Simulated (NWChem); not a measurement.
CH₆BFO; SMILES of its parts BF.CO

```xyz
10

B     -0.6057    -0.9501    -0.2438
H     -0.5393    -0.8232    -1.4630
H     -1.6855    -1.2733     0.2307
F      0.5042    -1.5064     0.3313
C      0.5897     1.4085    -0.1688
O     -0.5225     0.6476     0.2969
H      0.5381     1.5549    -1.2583
H      1.4797     0.8192     0.0776
H      0.6229     2.3724     0.3574
H     -1.3614     1.0798     0.0909
```
Atoms are numbered in this order, from 1.

Results from NWChem. Coordinates come from a PBE0/def2-SVP optimisation. B3LYP is NWChem's, with the RPA form of VWN correlation. Atomic charges in e: unrestrained fits to the electrostatic potential beside Mulliken populations; buried atoms are poorly determined by the fit.

Problem. Predict the results for B3LYP/def2-SVP. Quantities: ESP B1; Mulliken B1; ESP F4; Mulliken F4; ESP C5; Mulliken C5; ESP O6; Mulliken O6; relative RMS misfit of the potential (%).

Solution. 
```
Item                                      Result
----------------------------------------  ------
ESP B1                                      0.44
Mulliken B1                                 0.20
ESP F4                                     -0.32
Mulliken F4                                -0.19
ESP C5                                      0.19
Mulliken C5                                 0.15
ESP O6                                     -0.34
Mulliken O6                                -0.21
relative RMS misfit of the potential (%)      17
```
